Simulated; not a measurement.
Input:

Input:
```yaml
crystal:
  periodic: [false, false, false]
  atoms:
    - {symbol: N, position_ang: [-1.06616376, 0.26085306, 0.21523175]}
    - {symbol: C, position_ang: [0.14270879, -0.03491586, -0.02880933]}
    - {symbol: O, position_ang: [1.21557910, -0.29740978, -0.24539496]}
    - {symbol: H, position_ang: [-1.63611033, -0.34254441, 0.80947549]}
    - {symbol: H, position_ang: [-1.48162886, 1.10534638, -0.18008208]}
basis:
  gaussian:
    orbitals: aug-cc-pVDZ
total_charge: 1
magnetization: {spin_polarized: true, initial_magnetization: 2}
correlation: {method: ccsd_t, electrons: outside_noble_gas}
```

Question: What final total energy does it print?

Answer: -168.35745 Eh (CCSD(T)/aug-cc-pVDZ, unrestricted reference). This is a single point on the triplet of H2NCO+ at the given C2v geometry. The triplet is an excited state; the cation's ground state is a closed-shell singlet. The basis has 87 functions.

The determinant is spin-contaminated: <S^2> is 2.15 against 2.00 for a pure state.
